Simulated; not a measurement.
The numbers below are computed, except where a source is named.
All-electron atom: W in [Kr] 4d10 4f14 5s2 5p4 5d4 6s2 6p2 (not the ground configuration). Code: a radial shooting solver on a logarithmic mesh with Libxc functionals. Model: scalar-relativistic Kohn-Sham, r2SCAN, spin-polarised, spherical densities, finite nucleus; open shells are filled with parallel spins first (spin-orbit coupling, left out, can overturn this in heavy ions); meta-GGA in the generalised Kohn-Sham scheme; Fermi nuclear charge, rms radius 5.3658 fm.

Local quantities along the radius. ELF = 1/(1 + alpha^2) is the electron localisation function; alpha = (tau - tau_W)/tau_unif compares the Pauli kinetic energy density with that of the uniform gas (summed over spins); s = |grad rho|/(2 (3 pi^2)^(1/3) rho^(4/3)) is the reduced gradient. tau is taken from the large components.

r (bohr)    ELF    alpha       s
0.001473  0.999  0.02553  0.7374
0.001729  0.999  0.02700  0.6940
0.002013  0.999  0.02880  0.6602
0.002362  0.999  0.03126  0.6317
0.00275   0.999  0.03429  0.6109
0.003227  0.999  0.03847  0.5952
0.003757  0.998  0.04373  0.5860
0.004409  0.997  0.05120  0.5821
0.005132  0.996  0.06095  0.5840
0.005975  0.994  0.07451  0.5913
0.007011  0.991  0.09510  0.6050
0.008162  0.985   0.1240  0.6238
0.009579  0.972   0.1706  0.6492
0.01115   0.946   0.2396  0.6771
0.01309   0.888   0.3549  0.7063
0.01523   0.783   0.5267  0.7257
0.01788   0.614   0.7929  0.7209
0.02081   0.450    1.106  0.6726
0.02442   0.346    1.375  0.5649
0.02843   0.337    1.403  0.4334
0.03337   0.419    1.178  0.3224
0.03884   0.554   0.8970  0.2803
0.04522   0.677   0.6903  0.2963
0.05307   0.740   0.5927  0.3522
0.06178   0.723   0.6184  0.4200
0.0725    0.612   0.7962  0.4775
0.0844    0.446    1.114  0.4730
0.09904   0.345    1.379  0.3681
0.1153    0.397    1.232  0.2447
0.1353    0.568   0.8714  0.2134
0.1575    0.699   0.6569  0.2789
0.1848    0.715   0.6314  0.3980
0.2152    0.579   0.8520  0.5082
0.2505    0.340    1.393  0.5048
0.294     0.271    1.639  0.2898
0.3422    0.449    1.108  0.1542
0.4016    0.659   0.7195  0.2067
0.4676    0.714   0.6325  0.3241
0.5487    0.653   0.7287  0.4588
0.6388    0.509   0.9829  0.5658
0.7496    0.364    1.322  0.6004
0.8727    0.348    1.369  0.5561
1.024     0.449    1.107  0.5400
1.192     0.534   0.9347  0.6081
1.399     0.508   0.9841  0.7250
1.629     0.398    1.229  0.8071
1.896     0.317    1.468  0.7943
2.225     0.351    1.360  0.7210
2.59      0.479    1.043  0.7190
3.04      0.612   0.7970  0.8344
3.539     0.672   0.6983   1.044
4.153     0.654   0.7280   1.388
4.835     0.558   0.8908   1.897
5.673     0.375    1.291   2.775
6.605     0.179    2.141   4.207
7.751     0.054    4.195   6.931
9.023     0.012    9.148   11.96
10.59     0.002    25.02   23.16
12.33     0.000    79.65   47.68

On this mesh the ELF has minima near r = 0.028, 0.099, 0.29, 0.87, 1.9 bohr, which separate the shells, and maxima near 0.053 (0.74), 0.18 (0.71), 0.47 (0.71), 1.2 (0.53), 3.5 (0.67).

The calculation behind this took 0.26 s (wall time) on one thread of Arm Neoverse V2. The host was shared, so the time is rough.
